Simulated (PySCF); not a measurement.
## Finite-field polarisability of Rn²⁺ (radon, charge +2)

[Xe] 4f14 5d10 6s2 6p4, high-spin 3P determinant. Computed with PySCF 2.14 in aug-cc-pVTZ-PP with one added diffuse shell each of d, f type with ECP60MDF (6s5p5d3f, 67 functions), with scalar relativity through the core potential. Frozen: 5s2 5p6 5d10. Energy changes in a uniform field (μhartree):

```tsv
axis	F (au)	HF	MP2	CCSD	CCSD(T)
x	0.0036	-97.401	-98.117	-98.109	-98.177
x	0.0072	-389.652	-392.517	-392.481	-392.755
y	0.0036	-102.314	-103.314	-103.148	-103.295
y	0.0072	-409.336	-413.340	-412.675	-413.264
```

By symmetry the remaining axis equals x.

(1) Derive α along x at CCSD(T) from the two fields.

(2) And the mean polarisability at each level?

Spin-orbit coupling is strong in this species (close to jj coupling), so the high-spin LS determinant is a model state, not a physical level.

## Answers

(1) With ΔE = −αF²/2 − γF⁴/24, α = −(16 ΔE(F) − ΔE(2F))/(6F²) = 15.15 bohr³.

(2) The components xx, yy, zz at CCSD(T) are 15.15, 15.94, 15.15, the third axis being equal by symmetry to one of the two computed. Means: HF 15.28, MP2 15.41, CCSD 15.40, CCSD(T) 15.41 bohr³.
